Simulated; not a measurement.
Calculated with an electronic-structure code (gas phase, PBE0-D4/def2-TZVP geometries, no zero-point term in ΔE). CBS: MP2 limit from def2 TZ/QZ plus the TZ coupled-cluster correction, frozen cores. Functionals use def2-TZVPP. B3LYP here is the variant with VWN-RPA as its local correlation; programs differ in this. For Br, Ge outer-core shells are correlated without core-valence functions, which leaves a few kJ/mol of doubt a bond. Scalar relativity is left out up to krypton. One conformer a species, not always the lowest.

Reaction (redistribution): `C[SiH2][SiH2]Br` + `[Cl][GeH3]` → `Cl[SiH2]Br` + `C[SiH2][GeH3]`

```tsv
level	ΔE (kJ/mol)	difference from CCSD(T)/CBS
PBE-D4	-34.9	6.0
r2SCAN-D4	-38.7	2.2
B3LYP-D4	-35.3	5.6
ωB97X-V	-34.0	6.9
ωB97M-V	-39.8	1.1
r2SCAN	-39.1	1.8
B3LYP	-36.6	4.3
HF/def2-TZVPP	-28.5	12.4
MP2/def2-TZVPP	-41.4	-0.5
SCS-MP2/def2-TZVPP	-37.8	3.1
CCSD(T)/def2-TZVPP	-37.0	3.9
HF/def2-QZVPP	-28.4	12.5
MP2/def2-QZVPP	-43.6	-2.7
SCS-MP2/def2-QZVPP	-39.3	1.6
HF/CBS(def2)	-28.4	12.5
CCSD/CBS(def2)	-40.5	0.4
CCSD(T)/CBS	-40.9	0
```

Largest T1 diagnostic among the species: 0.011.

In def2-TZVPP, CCSD(T) changes the Hartree–Fock value by −8.5 kJ/mol (the triples alone add −0.4 kJ/mol) and MP2 changes it by −12.9 kJ/mol.

CCSD(T)/CBS has its own doubt, a few kJ/mol and more with outer-core shells, so smaller differences from it don't rank the levels.

Wall times of runs on species here (5 to 11 atoms): PBE-D4/def2-TZVPP single point (4 runs), 1 to 3.1 s each; r2SCAN-D4/def2-TZVPP single point (4 runs), 1.8 to 6 s each; PBE0-D4/def2-TZVP relaxation (4 runs), 4.6 to 32 s each; CCSD(T)/def2-TZVPP single point (4 runs), 4.3 s to 3.7 min each. They ran on 2 to 4 threads of Arm Neoverse V1 or Arm Neoverse V2 (where recorded). Some hosts were shared with other jobs. The program was a development build.
